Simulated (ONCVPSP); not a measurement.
Plane-wave convergence, ONCV potential for La (Z = 57)

- Element: lanthanum (La)
- Generator: ONCVPSP 4.0.1
- Type: optimised norm-conserving Vanderbilt (ONCV)
- Functional: PBEsol
- Relativity: scalar-relativistic
- Frozen core: [Kr] 4d10
- Valence charge: 11
- Reference configuration: 5s2 5p6 5d1 6s1.5 (charge +0.5)
- Partial waves: 5s+6s: rc 2.60 bohr, ncon 4, nbas 9, qcut 5.3 1/bohr, 2 projectors; 5p: rc 2.80 bohr, ncon 4, nbas 8, qcut 5.3 1/bohr, 2 projectors, debl 1.9 Ha; 5d: rc 2.85 bohr, ncon 4, nbas 7, qcut 3.6 1/bohr, 2 projectors, debl 3.4 Ha; f scattering state at 0.24 Ha: rc 2.60 bohr, ncon 4, nbas 8, qcut 4.3 1/bohr, local
- Local potential: the f channel
- Core correction: Teter function, fcfact 5.25, rcfact 1.45

In the f channel the program set the typed energies aside and used -0.264 Ha.

Problem. For each optimised wave give the share of its norm inside rc, the residual kinetic energy above qcut (Ha) and the cutoffs (Ha) for errors of 10, 1, 0.1 and 0.01 mHa per electron.

Solution.

```
         wave  norm inside rc  residual KE  10 mHa  1 mHa  0.1 mHa  0.01 mHa
           5s           0.965      1.2e-07     6.1    8.6     10.4      11.7
           6s           0.096      2.4e-07     4.7    8.1     10.2      11.8
           5p           0.932      3.4e-08     3.6    5.0      8.2      10.5
p projector 2           0.227      1.7e-06     4.0    8.1     11.0      13.1
           5d           0.569      2.0e-04     4.1    5.5      7.7      18.5
d projector 2           0.202      1.8e-02     6.8    7.9     22.5      26.8
f projector 1           0.959      8.9e-02    33.3   41.0     54.3      87.7
```

The occupied waves need 8.6 Ha and 10 Ha for 1 and 0.1 mHa. The cutoffs count occupied waves only; projector 1 of the f channel, the hardest unoccupied one, needs 41 Ha at the loose tolerance. Note: no bound ghost flagged; GHOST(+) flagged for s at 2.10 eV, p at 27.8 eV, d at 88.9 eV.

Timing: the ONCVPSP run behind this took 5.2 s of wall time on one thread (processor not recorded).
